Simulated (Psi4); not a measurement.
Here is a job for Psi4.
```
memory 2 GB

molecule {
1 1
  B     0.00000000    0.00000000    0.00000000
}

set basis def2-svp

energy('mp2')
print_variables()
```

Question: What does this run give for the number of basis functions, MP2 correlation energy, total energy?

Answer: 
The number of basis functions is 14 and the MP2 correlation energy comes out as -0.0339 Eh. The total energy comes out as -24.2359 Eh.
